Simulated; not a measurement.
Question: Method: scalar-relativistic Kohn-Sham, LB94 model potential, spin-unpolarised, spherical densities, finite nucleus; Fermi nuclear charge, rms radius of each element as measured or else 0.836 A^(1/3) + 0.57 fm; computed with a radial shooting solver on a logarithmic mesh with Libxc functionals. Response by self-consistent Sternheimer equations with the Hartree and adiabatic LDA kernel, the relativistic mass of each level held fixed and spin-orbit coupling left out. For heavy and open-shell atoms this level of theory can miss by tens of per cent. Rank Cm, Te3+, Np, Re2+, Zr, Ca+, Ar, Pt+, Pa+, Rf+ (NIST ground configurations) by static dipole polarisability, largest first.

Answer: Np 108.8, Cm 95.13, Zr 91.51, Pa+ 71.23, Ca+ 49.93, Rf+ 36.46, Pt+ 14.05, Ar 11.45, Re2+ 11.23, Te3+ 9.447 bohr^3.

Run times: 10 timed runs behind this needed 0.58 to 7.4 s of wall time each (median 2 s), on one thread (processor not recorded).
